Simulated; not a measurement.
`C1[CH2][SnH2][SiH2]1`. Charge 0, multiplicity 1. Correlated methods include outer-core shells of Sn, which these sets cover unevenly. Sn: def2 effective core potential.

Z-matrix (Å, degrees):
```
C
Si 1 1.904
C 1 1.544 2 103.8
H 1 1.096 2 106.9 3 116.1
H 1 1.094 2 115.8 3 -125.2
Sn 2 2.554 1 78.7 3 -24.0
H 2 1.489 1 116.6 3 -149.0
H 2 1.491 1 112.2 3 85.6
H 3 1.092 1 111.3 2 -84.5
H 3 1.091 1 114.1 2 152.9
H 6 1.709 2 124.5 1 127.4
H 6 1.710 2 118.5 1 -88.9
```

(1) Give the diagnostics of a CCSD(T)/def2-TZVPP run (frozen core, the Gaussian-basis code of the program). (Best estimate.)

## Answers

(1) The program gave: T1 = 0.0124, largest single amplitude 0.014, largest double 0.029, (T) share of the correlation energy 3.6 %, 9 CCSD cycles. The RHF solution is stable towards an unrestricted one. T1 lies under the customary mark of 0.02 for closed shells.
